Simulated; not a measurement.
Q: Predict a relaxed structure of Ge₅C, charge 0, singlet, at PBE-D4/def2-SVP.

A: 
Cartesian coordinates in Å:
```
Ge -1.5733 0.5153 -1.0166
Ge 0.3671 -1.3927 -1.3090
Ge -0.0768 1.6992 0.9460
Ge -0.8446 -0.8905 1.0551
Ge 1.7040 -0.3780 0.8535
C 0.4237 0.4466 -0.5289
```
 This is one stationary point.

The structure comes from a short search, and lower isomers may exist.

Cost: the PBE-D4/def2-SVP relaxation behind this (6 atoms in its input) needed 16 s on 4 threads of Intel Xeon 6975P-C. The host was shared, so the time is rough. The program was a development build.
